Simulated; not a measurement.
Relaxation of Al2H4O3 (intended: SMILES [OH][Al]([OH])[O][AlH2]; flat 2D drawing with 0.05 A of noise). Method: B3LYP (VWN5)/def2-TZVP, restricted as run.

Input:
```yaml
crystal:
  periodic: [false, false, false]
  atoms:
    - { symbol: O, position_ang: [-2.8812, -0.2751, 0.0054] }
    - { symbol: Al, position_ang: [-1.0971, -0.4034, -0.0699] }
    - { symbol: O, position_ang: [-0.3747, -2.0672, -0.0716] }
    - { symbol: O, position_ang: [-0.0002, 1.2036, -0.0127] }
    - { symbol: Al, position_ang: [1.8427, 1.0162, -0.0143] }
    - { symbol: H, position_ang: [-3.3686, 0.73, -0.0258] }
    - { symbol: H, position_ang: [0.6673, -2.1004, 0.1298] }
    - { symbol: H, position_ang: [2.7015, 2.3316, 0.0544] }
    - { symbol: H, position_ang: [2.5102, -0.4353, 0.0047] }
basis:
  gaussian: { orbitals: def2-TZVP }
hamiltonian:
  xc: b3lyp5
magnetization:
  spin_polarized: false
relax:
  f_tol: 0.004
  max_steps: 150
  escape_saddle: false
```

Output:

```
[...]
these checks for a lower state are left out or cut short: starts, cluster_reference, orbital_swaps, neighbouring_geometries, increment
integrals: 0.11 GiB planned
1147 factors; their error is unknown
mean field: 0.92 GiB planned
mean field -19405.09703959 eV, -713.1241629576 hartree, gradient 2.4e-5 eV, S^2 0.000000; 0 other end points of the search recorded, 0 dependent functions left out
the calculation of the forces begins
reference -19405.09733520 eV, -713.1241738212 hartree; 27, 27 occupied and 164, 164 virtual orbitals, 1147 factors
relax step   9: F+E_penalty+E_count = -19405.09703959 eV  Δ(F+E_penalty+E_count) = -2.437e-2 eV  max|allowed force component| = 3.117e-2 eV/Å  Δτ_max = 0.1456 Å  (28 SCF iters, accepted)
these checks for a lower state are left out or cut short: starts, cluster_reference, orbital_swaps, neighbouring_geometries, increment
integrals: 0.11 GiB planned
1147 factors; their error is unknown
mean field: 0.92 GiB planned
mean field -19405.10299074 eV, -713.1243816585 hartree, gradient 1.3e-5 eV, S^2 0.000000; 0 other end points of the search recorded, 0 dependent functions left out
the calculation of the forces begins
reference -19405.10328630 eV, -713.1243925199 hartree; 27, 27 occupied and 164, 164 virtual orbitals, 1147 factors
relax step  10: F+E_penalty+E_count = -19405.10299074 eV  Δ(F+E_penalty+E_count) = -5.951e-3 eV  max|allowed force component| = 2.145e-1 eV/Å  Δτ_max = 0.1953 Å  (29 SCF iters, accepted)
these checks for a lower state are left out or cut short: starts, cluster_reference, orbital_swaps, neighbouring_geometries, increment
integrals: 0.11 GiB planned
1147 factors; their error is unknown
mean field: 0.92 GiB planned
mean field -19405.10840563 eV, -713.1245806519 hartree, gradient 1.0e-5 eV, S^2 0.000000; 0 other end points of the search recorded, 0 dependent functions left out
the calculation of the forces begins
reference -19405.10870124 eV, -713.1245915156 hartree; 27, 27 occupied and 164, 164 virtual orbitals, 1147 factors
relax step  11: F+E_penalty+E_count = -19405.10840563 eV  Δ(F+E_penalty+E_count) = -5.415e-3 eV  max|allowed force component| = 8.845e-2 eV/Å  Δτ_max = 0.0393 Å  (31 SCF iters, accepted)
these checks for a lower state are left out or cut short: starts, cluster_reference, orbital_swaps, neighbouring_geometries, increment
integrals: 0.11 GiB planned
1147 factors; their error is unknown
mean field: 0.92 GiB planned
mean field evaluation 96: about -19405.1130 eV, gradient 3.6e-3 eV
mean field -19405.11300279 eV, -713.1247495946 hartree, gradient 1.3e-5 eV, S^2 0.000000; 0 other end points of the search recorded, 0 dependent functions left out
the calculation of the forces begins
reference -19405.11329881 eV, -713.1247604732 hartree; 27, 27 occupied and 164, 164 virtual orbitals, 1147 factors
relax step  12: F+E_penalty+E_count = -19405.11300279 eV  Δ(F+E_penalty+E_count) = -4.597e-3 eV  max|allowed force component| = 1.135e-2 eV/Å  Δτ_max = 0.0744 Å  (30 SCF iters, accepted)
these checks for a lower state are left out or cut short: starts, cluster_reference, orbital_swaps, neighbouring_geometries, increment
integrals: 0.11 GiB planned
1147 factors; their error is unknown
mean field: 0.92 GiB planned
mean field -19405.11432843 eV, -713.1247983110 hartree, gradient 1.8e-5 eV, S^2 0.000000; 0 other end points of the search recorded, 0 dependent functions left out
the calculation of the forces begins
reference -19405.11462715 eV, -713.1248092887 hartree; 27, 27 occupied and 164, 164 virtual orbitals, 1147 factors
relax step  13: F+E_penalty+E_count = -19405.11432843 eV  Δ(F+E_penalty+E_count) = -1.326e-3 eV  max|allowed force component| = 9.900e-2 eV/Å  Δτ_max = 0.1208 Å  (29 SCF iters, accepted)
these checks for a lower state are left out or cut short: starts, cluster_reference, orbital_swaps, neighbouring_geometries, increment
integrals: 0.11 GiB planned
1147 factors; their error is unknown
mean field: 0.92 GiB planned
mean field -19405.11487313 eV, -713.1248183284 hartree, gradient 1.0e-5 eV, S^2 0.000000; 0 other end points of the search recorded, 0 dependent functions left out
the calculation of the forces begins
reference -19405.11517196 eV, -713.1248293099 hartree; 27, 27 occupied and 164, 164 virtual orbitals, 1147 factors
relax step  14: F+E_penalty+E_count = -19405.11487313 eV  Δ(F+E_penalty+E_count) = -5.447e-4 eV  max|allowed force component| = 8.210e-2 eV/Å  Δτ_max = 0.0192 Å  (31 SCF iters, accepted)
these checks for a lower state are left out or cut short: starts, cluster_reference, orbital_swaps, neighbouring_geometries, increment
integrals: 0.11 GiB planned
1147 factors; their error is unknown
mean field: 0.92 GiB planned
mean field -19405.11582630 eV, -713.1248533566 hartree, gradient 1.0e-5 eV, S^2 0.000000; 0 other end points of the search recorded, 0 dependent functions left out
the calculation of the forces begins
reference -19405.11612535 eV, -713.1248643465 hartree; 27, 27 occupied and 164, 164 virtual orbitals, 1147 factors
relax step  15: F+E_penalty+E_count = -19405.11582630 eV  Δ(F+E_penalty+E_count) = -9.532e-4 eV  max|allowed force component| = 2.478e-3 eV/Å  Δτ_max = 0.0209 Å  (31 SCF iters, accepted)
these checks for a lower state are left out or cut short: starts, cluster_reference, orbital_swaps, neighbouring_geometries, increment
integrals: 0.11 GiB planned
1147 factors; their error is unknown
mean field: 0.92 GiB planned
mean field -19405.11593606 eV, -713.1248573901 hartree, gradient 1.0e-5 eV, S^2 0.000000; 0 other end points of the search recorded, 0 dependent functions left out
the calculation of the forces begins
reference -19405.11623539 eV, -713.1248683905 hartree; 27, 27 occupied and 164, 164 virtual orbitals, 1147 factors
relax step  16: F+E_penalty+E_count = -19405.11593606 eV  Δ(F+E_penalty+E_count) = -1.098e-4 eV  max|allowed force component| = 7.399e-3 eV/Å  Δτ_max = 0.0218 Å  (31 SCF iters, accepted)
these checks for a lower state are left out or cut short: starts, cluster_reference, orbital_swaps, neighbouring_geometries, increment
integrals: 0.11 GiB planned
1147 factors; their error is unknown
mean field: 0.92 GiB planned
mean field evaluation 128: about -19405.0864 eV, gradient 3.0e-3 eV
mean field -19405.11597111 eV, -713.1248586784 hartree, gradient 1.0e-5 eV, S^2 0.000000; 0 other end points of the search recorded, 0 dependent functions left out
the calculation of the forces begins
reference -19405.11627060 eV, -713.1248696843 hartree; 27, 27 occupied and 164, 164 virtual orbitals, 1147 factors
relax step  17: F+E_penalty+E_count = -19405.11597111 eV  Δ(F+E_penalty+E_count) = -3.506e-5 eV  max|allowed force component| = 5.384e-3 eV/Å  Δτ_max = 0.0172 Å  (31 SCF iters, accepted)
these checks for a lower state are left out or cut short: starts, cluster_reference, orbital_swaps, neighbouring_geometries, increment
integrals: 0.11 GiB planned
1147 factors; their error is unknown
mean field: 0.92 GiB planned
mean field -19405.11597539 eV, -713.1248588354 hartree, gradient 1.0e-5 eV, S^2 0.000000; 0 other end points of the search recorded, 0 dependent functions left out
the calculation of the forces begins
reference -19405.11627489 eV, -713.1248698420 hartree; 27, 27 occupied and 164, 164 virtual orbitals, 1147 factors
relax step  18: F+E_penalty+E_count = -19405.11597539 eV  Δ(F+E_penalty+E_count) = -4.272e-6 eV  max|allowed force component| = 2.805e-3 eV/Å  Δτ_max = 0.0023 Å  (24 SCF iters, accepted)
integrals: 0.11 GiB planned
1147 factors; their error is unknown
mean field: 0.92 GiB planned
mean field -19405.11597539 eV, -713.1248588354 hartree, gradient 1.1e-5 eV, S^2 0.000000; 1 other end points of the search recorded, 0 dependent functions left out
the calculation of the forces begins
reference -19405.11627489 eV, -713.1248698420 hartree; 27, 27 occupied and 164, 164 virtual orbitals, 1147 factors
Total energy: -19405.11627489 eV, -713.1248698420 hartree
Atom 0 at    -2.516391     0.109815    -0.019064 Å, force     0.001498    -0.000909     0.000482 eV/Å
Atom 1 at    -0.987884    -0.619147    -0.014081 Å, force    -0.000551     0.000213    -0.002805 eV/Å
Atom 2 at    -0.996853    -2.312455    -0.029490 Å, force     0.000193     0.000305     0.001208 eV/Å
Atom 3 at     0.440070     0.276575     0.003839 Å, force     0.000214     0.000124     0.002238 eV/Å
Atom 4 at     1.868461     1.171350     0.026044 Å, force    -0.000276     0.000481    -0.000825 eV/Å
Atom 5 at    -2.632679     1.060596    -0.015851 Å, force    -0.000259     0.000449     0.000298 eV/Å
Atom 6 at    -0.191641    -2.831235    -0.023269 Å, force    -0.000266     0.000272    -0.000671 eV/Å
Atom 7 at     1.774241     2.745614    -0.019285 Å, force     0.000175    -0.001364    -0.000352 eV/Å
Atom 8 at     3.242576     0.398887     0.091156 Å, force    -0.000728     0.000429     0.000428 eV/Å
Dipole moment:     0.366816     0.229913     0.005434 e Å
```

Vibrations at the relaxed geometry, end of the output:

```
Atom 0 at    -2.516391     0.109815    -0.019064 Å, force     0.001495    -0.000920     0.000472 eV/Å
Atom 1 at    -0.987884    -0.619147    -0.014081 Å, force    -0.000547     0.000248    -0.002760 eV/Å
Atom 2 at    -0.996853    -2.312455    -0.029490 Å, force     0.000171     0.000306     0.001188 eV/Å
Atom 3 at     0.440070     0.276575     0.003839 Å, force     0.000142     0.000053     0.002235 eV/Å
Atom 4 at     1.868461     1.171350     0.026044 Å, force    -0.000204     0.000500    -0.000862 eV/Å
Atom 5 at    -2.632679     1.060596    -0.015851 Å, force    -0.000252     0.000512     0.000297 eV/Å
Atom 6 at    -0.191641    -2.831235    -0.023269 Å, force    -0.000226     0.000217    -0.000672 eV/Å
Atom 7 at     1.774241     2.745614    -0.019285 Å, force     0.000134    -0.001360    -0.000345 eV/Å
Atom 8 at     3.242576     0.398887     0.091156 Å, force    -0.000713     0.000444     0.000447 eV/Å
Dipole moment:     0.366817     0.229918     0.005434 e Å
Vibrations: -41.30 45.11 89.70 223.33 239.71 303.49 304.84 368.11 480.42 562.90 624.36 627.07 673.61 786.32 826.34 938.32 1098.57 1939.64 1942.80 3908.17 3908.67 cm⁻¹, zero-point energy 1.233114 eV
```

Outcome: the intended bonds are there; first-order saddle, 41i cm⁻¹. Following the imaginary mode down leads 0.012 eV lower, to a minimum (same bonds; C2v). Another start of this set ends 0.048 eV lower than that end (same bonds; that end against this one: sorted bond angles differing by up to 9°; Cs). Bonds are judged by distance (1.2 times the sum of covalent radii, 1.32 for bridging hydrogen, 1.5 where pieces are held stiffly; atoms across a flat four-ring of two O, N, S or halogen bridges, and doubly bridged s-block atoms, are not joined).
